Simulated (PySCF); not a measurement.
# Which isomer of C2H3B2F gives these data?

These gas-phase data were calculated for one isomer of C2H3B2F at B3LYP-D3(BJ)/def2-SVP (harmonic, unscaled wavenumbers; equilibrium rotational constants with average atomic masses):

```
rotational constants            : 13.03, 4.33, 3.43 GHz
all wavenumbers above 1500 cm⁻¹ : 3159, 3136, 2656
```

Candidates:

(1) `CB=C=BF`, a singlet
(2) `FB1BC=C1`, a singlet

Which candidate do the data belong to?

Candidate (2). The band at 2656 cm⁻¹ lies where the B–H stretch is expected; (1) has no mode between 2350 and 2900 cm⁻¹.

The same quantities for all candidates:

```tsv
	rotational constants (GHz)	wavenumbers above 1500 cm⁻¹	E above the lowest, B3LYP-D3(BJ)/def2-SVP (kcal/mol)
(1)	157.6, 1.641, 1.641	3110, 3108, 3025, 2083, 1673	0.0
(2)	13.03, 4.33, 3.43	3159, 3136, 2656	7.4
```

Programs: PySCF 2.14.0.

Cost: 4 timed runs behind this (inputs of 8 atoms) took 69 s to 1.8 min of wall time each, on 2 threads of Arm Neoverse V1. The hosts were shared with other jobs.
